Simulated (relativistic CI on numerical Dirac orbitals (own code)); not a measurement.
**Slater and spin-orbit integrals, Bk74+**

Computed by Dirac-Coulomb-Breit CI, KLI orbitals optimised for each configuration, a model potential for QED, unscaled Slater integrals (own radial code, finite nucleus).

Slater integrals F^k, G^k are unscaled and averaged over j, outside the closed core [Ne]; ζ comes from projecting the Hamiltonian with its Breit term on Σ l·s of the shell.

- 3s²3p⁶3d⁵: F^2(3d,3d) = 840690, F^4(3d,3d) = 543180, ζ(3d) = 827830 cm⁻¹; <r>(3d) = 0.1215, <r^2>(3d) = 0.01709 (bohr units).
- 3s²3p⁵3d⁶: ζ(3p) = 6.8544e+06, F^2(3d,3d) = 839970, F^4(3d,3d) = 542690, F^2(3p,3d) = 730510, G^1(3p,3d) = 775840, G^3(3p,3d) = 516830, ζ(3d) = 823500 cm⁻¹; <r>(3p) = 0.1333, <r^2>(3p) = 0.02077, <r>(3d) = 0.1216, <r^2>(3d) = 0.01712 (bohr units).
- 3s²3p⁴3d⁷: F^2(3p,3p) = 717540, ζ(3p) = 6.8534e+06, F^2(3d,3d) = 839230, F^4(3d,3d) = 542190, F^2(3p,3d) = 730190, G^1(3p,3d) = 775910, G^3(3p,3d) = 516750, ζ(3d) = 819190 cm⁻¹; <r>(3p) = 0.1334, <r^2>(3p) = 0.02079, <r>(3d) = 0.1217, <r^2>(3d) = 0.01715 (bohr units).

Give the Racah parameters of the d shell in 3s²3p⁶3d⁵.

B = F²/49 − 5F⁴/441 = 10998 cm⁻¹ and C = 35F⁴/441 = 43110 cm⁻¹.

Averages of the first 10 configurations, taken without configuration mixing, which lowers the lowest level and can move excited configurations by several eV; other configurations of the list can lie among them:

```tsv
Configuration	Parity	States	Average energy above the lowest level (eV)
3s²3p⁶3d⁵	even	252	522.8
3s²3p⁵3d⁶	odd	1260	1575.8
3s²3p⁴3d⁷	even	1800	2640.7
3s3p⁶3d⁶	even	420	2788.4
3p⁶3d⁷	even	120	5070.0
3s3p⁵3d⁷	odd	1440	3839.0
3s²3p⁶3d⁴4s	even	420	4005.8
3s²3p⁶3d⁴4p	odd	1260	4471.6
3s²3p⁴3d⁶4s	even	6300	6097.4
3s²3p⁵3d⁵4s	odd	3024	5045.6
```

The run behind this took 2.3 s (wall time) on one thread (processor not recorded).
